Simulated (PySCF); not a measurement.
# Finite-field polarisability of H- (hydrogen, charge -1)

1s2, closed-shell 1S. Computed with PySCF 2.14 in dyall-av3z (10s3p2d, 29 functions), with no relativity, point nucleus. Frozen: nothing. Energy changes in a uniform field (μhartree):

| axis | F (au) | HF | MP2 | CCSD | CCSD(T) |
| --- | --- | --- | --- | --- | --- |
| x | 0.0024 | -97.963 | -101.274 | -114.005 | -114.005 |
| x | 0.0048 | -391.759 | -404.931 | -455.718 | -455.718 |

(1) Derive α along x at CCSD(T) from the two fields.

(2) And the mean polarisability at each level?

The polarisability of an anion needs two sets of diffuse s and p functions; this basis lacks them, so these values show the method and not the converged property.

## Answers

(1) With ΔE = −αF²/2 − γF⁴/24, α = −(16 ΔE(F) − ΔE(2F))/(6F²) = 39.59 bohr³.

(2) HF 34.02, MP2 35.17, CCSD 39.59, CCSD(T) 39.59 bohr³.
